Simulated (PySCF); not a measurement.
Species: C6H9FOSi.
Numbering: `[CH:1]#[C:2][C@@H:3]1[CH2:4][O:5][CH2:6][C@@H:7]([F:8])[SiH2:9]1` (hydrogens: H10 on C1; H11 on C3; H12, H13 on C4; H14, H15 on C6; H16 on C7; H17, H18 on Si9)

The closed-shell ground state was solved at several levels (PySCF, density fitting, gas phase, non-relativistic). Geometry: PBE0-D3(BJ)/def2-SVP, one conformer, isolated molecule.

```tsv
level	basis functions	HOMO (eV)	LUMO (eV)	gap (eV)	dipole (D)
PBE0/pcSseg-1	205	-7.38	0.61	7.99	2.20
HF/pcSseg-1	205	-10.12	3.82	13.94	2.67
```

**Question.** What might B3LYP/def2-SVPD (262 basis functions) give for the same quantities?

**Answer.** HOMO -7.20 eV, LUMO 0.10 eV, gap 7.30 eV, dipole 2.13 D.

**Question.** Over all these levels, which gives the widest orbital gap and which the narrowest?

**Answer.** HF/pcSseg-1 (Hartree–Fock, all exact exchange) has the widest, 13.94 eV, and B3LYP/def2-SVPD (global hybrid, 20 % exact exchange) the narrowest, 7.30 eV. Functional and basis both differ between the two, so the spread mixes both effects. The HOMO need not be the same orbital at Hartree–Fock and at DFT levels.

**Question.** How far do the dipole and the HOMO energy spread over the levels?

**Answer.** The dipole runs from 2.13 to 2.67 D (mean 2.33 D) and the HOMO from -10.12 to -7.20 eV.

Wall-clock times with 18 atoms in the input: HF/pcSseg-1 NMR shielding, 35 s; PBE0/pcSseg-1 NMR shielding, 85 s; TDDFT B3LYP/def2-SVPD, 13 min. They ran on one thread of Arm Neoverse N1. The times give a sense of scale, and aren't a controlled comparison. The hosts were shared with other jobs.
